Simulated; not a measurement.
Results of a calculation; reference values are marked as such.
The plutonium ion Pu2+, 92 electrons, occupied as [Rn] 5f6.

Code: a radial shooting solver on a logarithmic mesh with Libxc functionals. Model: scalar-relativistic Kohn-Sham, PBE, spin-polarised, spherical densities, finite nucleus; open shells are filled with parallel spins first (spin-orbit coupling, left out, can overturn this in heavy ions); Fermi nuclear charge, rms radius 5.8948 fm.

Energy parts (hartree):
| part | energy |
|---|---|
| total | -29548.6694 |
| kinetic | 35016.9588 |
| electron-nucleus | -75004.9327 |
| Hartree | 10929.8126 |
| exchange-correlation | -490.5081 |

Orbitals (lengths in bohr, moments of r in powers of bohr; <r^-3> diverges for s and p1/2; r(90%) holds 90 % of the orbital's charge):
| orbital | occ. | eigenvalue (hartree) | <1/r> | r(90%) | <r^4> | <r^-3> |
|---|---|---|---|---|---|---|
| 1s up | 1 | -4490.297 | 127.4 | 0.0245 | 1.747e-07 | - |
| 1s down | 1 | -4490.297 | 127.4 | 0.0245 | 1.747e-07 | - |
| 2s up | 1 | -846.9596 | 30.06 | 0.0868 | 0.00002367 | - |
| 2s down | 1 | -846.9592 | 30.06 | 0.0868 | 0.00002367 | - |
| 2p up | 3 | -698.9006 | 24.83 | 0.0851 | 0.00002199 | 52070 |
| 2p down | 3 | -698.9003 | 24.83 | 0.0851 | 0.00002199 | 52070 |
| 3s up | 1 | -215.6581 | 11.06 | 0.210 | 0.0008334 | - |
| 3s down | 1 | -215.6371 | 11.06 | 0.210 | 0.0008333 | - |
| 3p up | 3 | -174.7483 | 9.597 | 0.221 | 0.001009 | 12740 |
| 3p down | 3 | -174.7263 | 9.598 | 0.221 | 0.001009 | 12740 |
| 3d up | 5 | -140.2882 | 8.882 | 0.208 | 0.0007813 | 1388 |
| 3d down | 5 | -140.2712 | 8.882 | 0.208 | 0.0007811 | 1388 |
| 4s up | 1 | -55.94396 | 4.836 | 0.442 | 0.01665 | - |
| 4s down | 1 | -55.93039 | 4.835 | 0.442 | 0.01665 | - |
| 4p up | 3 | -42.58234 | 4.234 | 0.482 | 0.02334 | 3387 |
| 4p down | 3 | -42.57117 | 4.233 | 0.482 | 0.02333 | 3386 |
| 4d up | 5 | -29.49725 | 3.824 | 0.512 | 0.02915 | 337.9 |
| 4d down | 5 | -29.48497 | 3.824 | 0.511 | 0.02911 | 337.8 |
| 4f up | 7 | -15.77943 | 3.483 | 0.526 | 0.03246 | 76.23 |
| 4f down | 7 | -15.75945 | 3.483 | 0.526 | 0.03235 | 76.22 |
| 5s up | 1 | -12.86877 | 2.193 | 0.903 | 0.2938 | - |
| 5s down | 1 | -12.80044 | 2.200 | 0.901 | 0.2909 | - |
| 5p up | 3 | -8.70448 | 1.886 | 1.03 | 0.4883 | 816.3 |
| 5p down | 3 | -8.61318 | 1.893 | 1.02 | 0.4823 | 824.3 |
| 5d up | 5 | -4.41609 | 1.567 | 1.23 | 0.9952 | 66.66 |
| 5d down | 5 | -4.30149 | 1.575 | 1.23 | 0.9846 | 67.54 |
| 5f up | 6 | -0.59994 | 0.9843 | 2.22 | 11.99 | 6.586 |
| 5f down | 0 | -0.48318 | 0.9567 | 2.39 | 16.71 | 6.299 |
| 6s up | 1 | -2.33115 | 0.9328 | 2.01 | 7.159 | - |
| 6s down | 1 | -2.21051 | 0.9233 | 2.03 | 7.476 | - |
| 6p up | 3 | -1.34669 | 0.7356 | 2.53 | 17.77 | 128.2 |
| 6p down | 3 | -1.25346 | 0.7202 | 2.58 | 19.38 | 121.0 |

The highest occupied level is 5f up at -16.325 eV. Spin moment in Bohr magnetons: 6. The spin density at the nucleus is -19.15 e/bohr^3 (1s 0.05, 2s -1.77, 3s -14.58, 4s 14.19, 5s -60.96, 6s 43.92). For comparison, the ionisation energy in NIST's Atomic Spectra Database is 21.1 eV (semi-empirical). In exact Kohn-Sham theory the highest level is minus the ionisation energy, but local and semilocal functionals leave it too shallow, through self-interaction and a potential that decays too fast; potentials with the right tail come closer. The density falls to 0.001 e/bohr^3 at r = 3.73 bohr.

Timing: the calculation behind this took 0.33 s of wall time on one thread (processor not recorded).
